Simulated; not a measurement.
Reactions of C2H7GeN, SMILES `CC=[N][GeH3]`.

Program: an electronic-structure code. Geometries: PBE0-D4/def2-TZVP. ΔE: electronic, gas phase. CBS: MP2 limit from def2 TZ/QZ plus the TZ coupled-cluster correction, frozen cores. This one scheme is used for every species. Double bonds are as drawn, so ΔE can hold a change between cis and trans. Functionals use def2-TZVPP. Elements past krypton have def2 core potentials. For Ga, Ge, Hf outer-core shells are correlated without core-valence functions, which leaves a few kJ/mol of doubt a bond. Scalar relativity is left out up to krypton. Each species was taken in one conformer, which may not be the lowest.

```csv
reaction,CCSD(T)/CBS(def2) (kcal/mol)
`C/C=[N]\[GeH3]` + `[OH][GaH2]` → `[OH][GaH][GeH3]` + `CC=N`,-11.9
`C/C=[N]\[GeH3]` + `OC#C[SiH3]` → `[SiH3]C#C[O][GeH3]` + `CC=N`,?
`C/C=[N]\[GeH3]` + `SS` → `S[S][GeH3]` + `CC=N`,-13.0
`C/C=[N]\[GeH3]` + `[SiH3]S` → `[SH][GeH3]` + `C/C=N\[SiH3]`,-6.0
`C/C=[N]\[GeH3]` + `[OH][Hf]([F])([SH])[Cl]` → `C[S][Hf]([OH])([F])[Cl]` + `C=[N][GeH3]`,?
`C/C=[N]\[GeH3]` + `BNC` → `B[N](C)[GeH3]` + `CC=N`,-1.9
`C/C=[N]\[GeH3]` + `CN[Si](O)(F)Cl` → `CN[Si](F)(Cl)OC` + `C=[N][GeH3]`,17.4
`C/C=[N]\[GeH3]` + `O[SiH](O)O` → `O[SiH](O)[O][GeH3]` + `CC=N`,-10.6
`C/C=[N]\[GeH3]` + `O[SiH](F)S` → `O[SiH](F)[S][GeH3]` + `CC=N`,?
```

Question: Fill in the missing values. (Best estimate.)

Answer: the program gave: `C/C=[N]\[GeH3]` + `OC#C[SiH3]` → `[SiH3]C#C[O][GeH3]` + `CC=N`: -11.9 kcal/mol; `C/C=[N]\[GeH3]` + `[OH][Hf]([F])([SH])[Cl]` → `C[S][Hf]([OH])([F])[Cl]` + `C=[N][GeH3]`: +9.4 kcal/mol; `C/C=[N]\[GeH3]` + `O[SiH](F)S` → `O[SiH](F)[S][GeH3]` + `CC=N`: -14.0 kcal/mol.

Largest T1 diagnostic: 0.015, for `[OH][Hf]([F])([SH])[Cl]`.

Wall times of runs on species here (4 to 14 atoms): PBE0-D4/def2-TZVPP single point (22 runs), 0.65 to 11 s each on 2 to 4 threads, plus one NVIDIA H100 GPU for 2 of the runs; PBE0-D4/def2-TZVP vibrational analysis (16 runs), 11 s to 3.4 min each on 2 to 4 threads, plus one NVIDIA H100 GPU for one of the runs. They ran on various AMD EPYC, Arm Neoverse and Intel Xeon processors (where recorded). Some hosts and some GPUs were shared, so the times are rough. The program was a development build.
